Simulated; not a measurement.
Reaction: AlH3 (SMILES [AlH3]) → AlH3+ (parent SMILES [AlH3], doublet) + e-
Each species at its own B3LYP-D3(BJ)/def2-TZVP minimum.

Total energies in hartree. UHF or UKS for unpaired electrons; spin-orbit terms are left out. Correlated methods leave the cores frozen. No relativity. The UHF reference of H3Al+ (parent SMILES [AlH3], doublet) is spin-contaminated (<S^2> up to 0.04 over the pure value in the sets run). The spin of H3Al+ (parent SMILES [AlH3], doublet) was assumed, and the state is the lowest solution found for it.

```csv
species,HF/cc-pV(T+d)Z,CCSD(T)/cc-pV(T+d)Z,HF/cc-pV(Q+d)Z,CCSD(T)/cc-pV(Q+d)Z,CCSDT(Q)/cc-pV(Q+d)Z
1: AlH3 (SMILES [AlH3]),-243.64601,-243.76496,-243.64896,-243.77255,-243.77301
"2: AlH3+ (parent SMILES [AlH3], doublet)",-243.28680,-243.37846,-243.28943,-243.38465,-243.38518
```

Q: Work out the adiabatic ionisation energy (0 K, harmonic B3LYP-D3(BJ) zero-point energies) in eV: take Hartree-Fock from cc-pV(Q+d)Z, extrapolate the CCSD(T) correlation energy as X^-3 (X = 3, 4), and add CCSDT(Q) - CCSD(T) in cc-pV(Q+d)Z. The further terms named in the bracket sum to -0.00363 hartree. 1 hartree = 27.211 eV.

A: 
Species 1: correlation (64·(-0.12359) - 27·(-0.11895))/37 = -0.12698; step -0.00046; E1 = -243.64896 + (-0.12698) + (-0.00046) = -243.77640
Species 2: correlation (64·(-0.09522) - 27·(-0.09166))/37 = -0.09782; step -0.00053; E2 = -243.28943 + (-0.09782) + (-0.00053) = -243.38778
-1·E1 +1·E2 -0.00363 = 0.38499 hartree = 10.48 eV.
